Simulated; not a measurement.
These are the eigenvalues of the occupied orbitals of an atom or ion with whole-number occupations (eV). Calculated with a radial shooting solver on a logarithmic mesh with Libxc functionals: scalar-relativistic Kohn-Sham, r2SCAN, spin-unpolarised, spherical densities, finite nucleus; meta-GGA in the generalised Kohn-Sham scheme; Fermi nuclear charge, rms radius of each element as measured or else 0.836 A^(1/3) + 0.57 fm.

1s: -161795.2
2s: -31973.67
2p: -25055.81
3s: -8422.190
3p: -6551.560
3d: -5251.385
4s: -2318.896
4p: -1710.292
4d: -1212.367
4f: -726.2356
5s: -556.8186
5p: -360.0512
5d: -184.8046
6s: -85.4259
6p: -37.9660
5f: -24.0364
7s: -6.5411
6d: -2.8805

Which element is it, and in what charge state? The configuration may be excited.

Answer. Z = 105, dubnium, charge 0: Db in [Rn] 5f14 6d3 7s2. The list shows which subshells hold electrons but not how many an open one holds; the 1s level, -5945.9 hartree, gives Z - s = 109.0 by -(Z - s)^2/2, which with screening and relativity narrows Z to a few neighbours, and the depths of the outer levels then fix element, charge and occupations together.

Run time: the run behind this needed 0.22 s (wall time) on one thread (processor not recorded).
